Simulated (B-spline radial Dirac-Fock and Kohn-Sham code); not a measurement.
**X-ray scattering factor of Eu**

System: atomic europium, configuration [Xe] 4f8 6s1 (not the ground configuration).

These are calculated numbers from an atomic code on a B-spline grid; the model is Dirac-Fock orbitals of the configuration average with a finite nucleus. f₀ is the Fourier transform of the spherical electron density, S the Waller-Hartree incoherent function, and s = sin θ/λ.

```
s (Å⁻¹)      f₀       S
      0  63.000   0.000
   0.05  61.713   1.673
    0.1  58.942   4.376
   0.15  55.649   7.231
    0.2  52.092   9.938
   0.25  48.535  12.397
    0.3  45.192  14.669
   0.35  42.158  16.771
    0.4  39.437  18.690
   0.45  36.992  20.432
    0.5  34.775  22.022
    0.6  30.877  24.885
    0.7  27.558  27.470
    0.8  24.752  29.853
    0.9  22.429  32.068
      1  20.542  34.135
    1.1  19.020  36.060
    1.2  17.782  37.834
    1.4  15.843  40.897
    1.6  14.246  43.349
    1.8  12.761  45.321
      2  11.342  46.958
    2.5   8.343  50.156
      3   6.431  52.551
    3.5   5.379  54.408
      4   4.751  55.878
      5   3.812  58.012
      6   2.964  59.403
```

f₀ starts at the number of electrons, 63, and has fallen to half at s ≈ 0.58 Å⁻¹. The sum of ⟨r²⟩ over the electrons is 78.65 bohr². It fixes the forward electron scattering factor, f_e(0) = (a₀/3)Σ⟨r²⟩ = 13.874 Å.
